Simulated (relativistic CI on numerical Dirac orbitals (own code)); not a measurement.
Radial Dirac CI calculation of Cd3+.

Command:

```sh
python run_levels.py task.json out
```

Input:

```
atom Cd  Z=48  charge=3  electrons=45
nucleus A=114  rms_radius_fm=4.6087
hamiltonian dirac-coulomb  breit=on  qed=off  c_scale=1
orbitals kli  potential=per-configuration
slater_scale 1
correlation none
mixing on
grid step=0.0125 r_max=50.3
scf mixing=0.4 start=green max_iterations=150 tolerance=2e-08 node_fill=0
configurations
  [Kr] 4d9
  [Kr] 4d8 5s
end
```

Output:

```
SCF 1: [Kr] 4d9
 iter      energy (Ha)   residual   last orbital (Ha)
    1     -5569.284980   2.45e+00     -4.17985
    2     -5588.764872   8.01e-01     -2.51357
    3     -5591.047182   1.27e-01     -1.94260
    4     -5591.093934   9.47e-02     -2.06572
    5     -5591.126997   2.50e-02     -2.00618
    6     -5591.130247   1.42e-03     -1.97139
    7     -5591.130240   3.21e-04     -1.97272
    8     -5591.130247   3.18e-05     -1.97316
    9     -5591.130248   2.92e-06     -1.97312
   10     -5591.130248   7.05e-07     -1.97312
   11     -5591.130248   6.15e-09     -1.97312
SCF 2: [Kr] 4d8 5s
 iter      energy (Ha)   residual   last orbital (Ha)
    1     -5570.481716   2.39e+00     -2.14041
    2     -5588.263691   8.04e-01     -1.62323
    3     -5590.502785   1.27e-01     -1.41324
    4     -5590.552721   8.72e-02     -1.41908
    5     -5590.577878   2.66e-02     -1.39760
    6     -5590.580422   1.08e-03     -1.38294
    7     -5590.580441   8.98e-04     -1.38337
    8     -5590.580458   1.08e-04     -1.38307
    9     -5590.580460   2.80e-06     -1.38301
   10     -5590.580460   1.67e-06     -1.38301
   11     -5590.580460   1.58e-08     -1.38301
orbital energies (Ha): 3p3/2 -23.4341  3d3/2 -16.3583  3d5/2 -16.1012  4s -5.4887  4p1/2 -4.2022  4p3/2 -3.9888  4d3/2 -2.0011  4d5/2 -1.9731
configuration averages (Ha): Dirac-Coulomb, Breit, QED
  4d9                          -5591.130248    3.841075    0.000000
  4d8 5s                       -5590.580460    3.841958    0.000000
levels: no., configuration, term, J, E (cm-1), weight
   1 4d9                    2D   5/2              0.0  1.00
   2 4d9                    2D   3/2           5555.4  1.00
   3 4d8 5s                 4F   9/2         105527.3  0.99
   4 4d8 5s                 4F   7/2         108652.3  0.93
   5 4d8 5s                 4F   5/2         111461.7  0.96
   6 4d8 5s                 4F   3/2         113014.6  0.93
   7 4d8 5s                 2F   7/2         117013.1  0.92
   8 4d8 5s                 2F   5/2         120343.2  0.59
   9 4d8 5s                 4P   5/2         123694.0  0.61
  10 4d8 5s                 4P   3/2         125304.2  0.53
  11 4d8 5s                 4P   1/2         127410.9  0.99
  12 4d8 5s                 4P   3/2         128452.8  0.46
  13 4d8 5s                 2D   5/2         130544.8  0.66
  14 4d8 5s                 2G   9/2         134980.0  0.99
lowest total energy -5587.299734 Ha
end: converged
```

Against the reference input this run has: QED terms off, node fill of the KLI weights 0. The reference run ends at -5584.741374 Ha with Breit and QED terms.

With so few configurations and no correlation, terms lie too far apart (by 10 to 50 % or more near neutrality), their order can be wrong, and levels of other configurations are missing.
